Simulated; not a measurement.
Removal energies from the astatine ion At3+, [Hg] 6p2, by Delta-SCF beside the eigenvalue of the level emptied. Method: scalar-relativistic Kohn-Sham, r2SCAN, spin-polarised, spherical densities, finite nucleus; meta-GGA in the generalised Kohn-Sham scheme; Fermi nuclear charge, rms radius of each element as measured or else 0.836 A^(1/3) + 0.57 fm; computed with a radial shooting solver on a logarithmic mesh with Libxc functionals. Open shells are filled with parallel spins first.

| removed from | final configuration | Delta-SCF (eV) | -eigenvalue (eV) |
|---|---|---|---|
| 6p | [Hg] 6p1 | 38.015 | 33.467 |
| 6s | [Xe] 4f14 5d10 6s1 6p2 | 51.266 | 46.388 |
| 5d | [Xe] 4f14 5d9 6s2 6p2 | 78.541 | 70.422 |
| 5p | [Kr] 4d10 4f14 5s2 5p5 5d10 6s2 6p2 | 158.90 | 149.69 |

Cost: 5 timed runs behind this needed 0.25 to 0.27 s of wall time each (median 0.26 s), on one thread (processor not recorded).
